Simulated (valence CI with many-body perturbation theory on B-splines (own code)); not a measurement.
# Bh⁹³⁺: calculated level list

Computed by configuration interaction combined with many-body perturbation theory (CI+MBPT): four valence electrons over a frozen Dirac-Fock core [Ne], a basis of 11 s, 11 p, 10 d, 8 f, 5 g, 2 h functions for each j, with the one-electron correlation potential Σ1, the two-electron term Σ2, the three-electron term Σ3, Breit, model QED; selected CI, second order for the rest, scaled by the run's own slope (own B-spline code, finite nucleus).

The last digits are not significant, and no measured levels were compared; by estimate large intervals hold to a few tenths of a per cent, small ones and those within an open d or f shell to about a per cent. Among the levels kept, up to 690 cm⁻¹ of a level comes from second order outside the variational space, and about a tenth of that is noise between levels of different J, which matters for small intervals.

Levels 136 to 177 of 177, with energies above the lowest level, (3s^2 3p1/2^2) J=0. "Leading %" is the weight of the configuration and term that name the level; weights of strongly mixed levels are sums over their largest components and can fall short. In the jj column 3d3/2^4 stands for four electrons in 3d with j = 3/2. Lifetimes count E1, E2, E3, M1 and M2 decay at the calculated energies, and are blank where another channel may lead or the interval is too uncertain; long ones can be off by a factor of two.

| No. | Configuration | Term | J | E (Ry) | Leading % | Lifetime | Leading jj | g |
| --- | --- | --- | --- | --- | --- | --- | --- | --- |
| 136 | 3p3.3d | 3F° | 2 | 582.05 | 35 | 10.0 fs | 3p1/2 3p3/2^2 3d3/2 (78 %) | 1.006 |
| 137 | 3p3.3d | 5D° | 1 | 582.72 | 38 | 8.61 fs | 3p1/2 3p3/2^2 3d3/2 (86 %) | 1.018 |
| 138 | 3p3.3d | 5D° | 0 | 583.28 | 46 | 9.34 fs | 3p1/2 3p3/2^2 3d3/2 (84 %) |  |
| 139 | 3p3.3d | 3F° | 3 | 583.85 | 32 | 7.36 fs | 3p1/2 3p3/2^2 3d3/2 (91 %) | 1.026 |
| 140 | 3p3.3d | 3G° | 4 | 583.87 | 40 | 8.78 fs | 3p1/2 3p3/2^2 3d3/2 (80 %) | 1.036 |
| 141 | 3s.3p.3d2 | 5D° | 1 | 585.32 | 26 | 6.71 fs | 3s 3p3/2 3d3/2^2 (70 %) | 1.117 |
| 142 | 3p3.3d | 5D° | 2 | 585.35 | 17 | 7.34 fs | 3s 3p3/2 3d3/2^2 (54 %) | 1.153 |
| 143 | 3s2.3p.4p | 3D | 1 | 585.51 | 74 | 7.30 fs | 3s^2 3p1/2 4p1/2 (100 %) | 0.632 |
| 144 | 3s.3p.3d2 | 5F° | 3 | 586.03 | 13 | 8.86 fs | 3s 3p3/2 3d3/2^2 (59 %) | 1.130 |
| 145 | 3p3.3d | 3F° | 2 | 586.40 | 61 | 6.94 fs | 3p1/2 3p3/2^2 3d3/2 (88 %) | 0.786 |
| 146 | 3s.3p.3d2 | 5D° | 0 | 587.08 | 61 | 5.22 fs | 3s 3p3/2 3d3/2^2 (84 %) |  |
| 147 | 3s2.3p.4p | 3P | 0 | 587.97 | 67 | 7.40 fs | 3s^2 3p1/2 4p1/2 (100 %) |  |
| 148 | 3s.3p.3d2 | 5G° | 3 | 588.02 | 13 | 4.95 fs | 3s 3p3/2 3d3/2^2 (63 %) | 1.035 |
| 149 | 3s.3p.3d2 | 3F° | 4 | 588.34 | 23 | 5.74 fs | 3s 3p3/2 3d3/2^2 (80 %) | 1.113 |
| 150 | 3p3.3d | 3P° | 1 | 588.64 | 16 | 6.02 fs | 3p1/2 3p3/2^2 3d3/2 (64 %) | 1.073 |
| 151 | 3s.3p.3d2 | 5F° | 2 | 588.75 | 12 | 5.94 fs | 3s 3p3/2 3d3/2^2 (65 %) | 1.184 |
| 152 | 3s.3p2.3d | 5F | 5 | 589.20 | 65 | 38.9 fs | 3s 3p3/2^2 3d5/2 (100 %) | 1.299 |
| 153 | 3s.3p2.3d | 3F | 4 | 589.63 | 50 | 32.4 fs | 3s 3p3/2^2 3d5/2 (100 %) | 1.306 |
| 154 | 3p3.3d | 3D° | 1 | 589.87 | 17 | 4.31 fs | 3p1/2 3p3/2^2 3d3/2 (66 %) | 1.096 |
| 155 | 3s.3p.3d2 | 3P° | 2 | 591.49 | 23 | 4.38 fs | 3s 3p3/2 3d3/2^2 (66 %) | 1.382 |
| 156 | 3s.3p2.3d | 3P | 0 | 592.45 | 70 | 32.7 fs | 3s 3p3/2^2 3d5/2 (99 %) |  |
| 157 | 3s.3p.3d2 | 3F° | 2 | 592.73 | 33 | 3.31 fs | 3s 3p3/2 3d3/2^2 (81 %) | 0.907 |
| 158 | 3s.3p.3d2 | 3D° | 1 | 592.76 | 22 | 3.52 fs | 3s 3p3/2 3d3/2^2 (73 %) | 0.831 |
| 159 | 3s.3p2.3d | 3P | 1 | 593.18 | 44 | 17.5 fs | 3s 3p3/2^2 3d5/2 (99 %) | 1.466 |
| 160 | 3s.3p2.3d | 3D | 3 | 593.34 | 41 | 21.5 fs | 3s 3p3/2^2 3d5/2 (99 %) | 1.227 |
| 161 | 3s.3p.3d2 | 3G° | 3 | 593.37 | 29 | 3.15 fs | 3s 3p3/2 3d3/2^2 (70 %) | 0.987 |
| 162 | 3s.3p2.3d | 3P | 2 | 595.20 | 35 | 25.5 fs | 3s 3p3/2^2 3d5/2 (99 %) | 1.316 |
| 163 | 3s.3p2.3d | 3D | 3 | 595.28 | 73 | 10.3 fs | 3s 3p3/2^2 3d5/2 (100 %) | 1.280 |
| 164 | 3s.3p2.3d | 3F | 4 | 595.83 | 60 | 6.11 fs | 3s 3p3/2^2 3d5/2 (100 %) | 1.160 |
| 165 | 3s.3p.3d2 | 1P° | 1 | 596.62 | 16 | 2.99 fs | 3s 3p3/2 3d3/2^2 (74 %) | 1.048 |
| 166 | 3s.3p2.3d | 3D | 3 | 596.80 | 50 | 7.17 fs | 3s 3p3/2^2 3d5/2 (99 %) | 1.247 |
| 167 | 3s.3p2.3d | 1D | 2 | 597.11 | 45 | 11.3 fs | 3s 3p3/2^2 3d5/2 (99 %) | 1.059 |
| 168 | 3s.3p2.3d | 1P | 1 | 598.49 | 36 | 6.73 fs | 3s 3p3/2^2 3d5/2 (99 %) | 1.025 |
| 169 | 3s.3p2.4s | 5P | 1 | 599.05 | 39 | 2.73 fs | 3s 3p1/2^2 4s (100 %) | 1.982 |
| 170 | 3s.3p2.3d | 1D | 2 | 599.84 | 33 | 6.12 fs | 3s 3p3/2^2 3d5/2 (99 %) | 1.110 |
| 171 | 3s.3p2.4s | 3P | 0 | 601.06 | 67 | 2.77 fs | 3s 3p1/2^2 4s (100 %) |  |
| 172 | 3p2.3d2 | 3F | 2 | 607.80 | 24 | 11.4 fs | 3p1/2 3p3/2 3d3/2^2 (95 %) | 0.793 |
| 173 | 3p2.3d2 | 5F | 1 | 608.50 | 50 | 10.5 fs | 3p1/2 3p3/2 3d3/2^2 (98 %) | 0.323 |
| 174 | 3s.3p2.4p | 3P° | 0 | 608.96 | 54 | 7.19 fs | 3s 3p1/2^2 4p1/2 (100 %) |  |
| 175 | 3s.3p2.4p | 3P° | 1 | 608.98 | 33 | 2.37 fs | 3s 3p1/2^2 4p1/2 (100 %) | 1.315 |
| 176 | 3p2.3d2 | 3G | 3 | 609.00 | 34 | 9.93 fs | 3p1/2 3p3/2 3d3/2^2 (99 %) | 0.901 |
| 177 | 3p2.3d2 | 3H | 4 | 609.26 | 38 | 10.4 fs | 3p1/2 3p3/2 3d3/2^2 (99 %) | 0.955 |

Cost: the calculation behind this took 97 s of wall time on one thread of Arm Neoverse V2. The host was shared with other jobs.
